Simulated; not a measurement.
C2H6Si (SMILES C[Si]C): geometry of the low-spin state from B3LYP-D3(BJ)/def2-TZVP.
(charge 0, multiplicity 1):
```xyz
9

C      1.414    -0.248     0.499
Si     0.031     0.333    -0.677
C     -1.455    -0.191     0.393
H      1.471    -1.341     0.388
H      2.396     0.155     0.248
H      1.199    -0.054     1.554
H     -1.312    -1.152     0.898
H     -2.400    -0.203    -0.150
H     -1.544     0.566     1.186
```
The high-spin state stands at its own minimum; R- takes a restricted low-spin state.

Run with an electronic-structure code (Gaussian orbitals). Values without a source in brackets are computed.

The gap E(multiplicity 1) − E(multiplicity 3) (kcal/mol) and the share of exact exchange:

| functional | exact exchange (%) | value |
|---|---|---|
| R-PBE/def2-TZVPP | 0 | -22.23 |
| R-PBE0/def2-TZVPP | 25 | -21.00 |
| R-B3LYP/def2-TZVPP | 20 | -25.89 |
| R-BHLYP/def2-TZVPP | 50 | -24.85 |
| R-r2SCAN/def2-TZVPP | 0 | -17.63 |

Q: Take the value as linear in the share of exact exchange along PBE and PBE0. Give the slope, say whether the sign turns, and set the other functionals against that line.

A: 
Slope: (-21.00 − (-22.23))/2.5 = 0.49 kcal/mol for each 10 %. The line keeps its sign from 0 to 100 %. At 50 % it gives -19.8 kcal/mol. From B3LYP to BHLYP the slope is (-24.85 − (-25.89))/3 = 0.35 for each 10 %. BHLYP, at 50 %, lies -5.1 from the PBE line. B3LYP, at 20 %, lies -4.6 from the PBE line. r2SCAN, with none, stands 4.6 from PBE.

The program is a code for electronic structure.
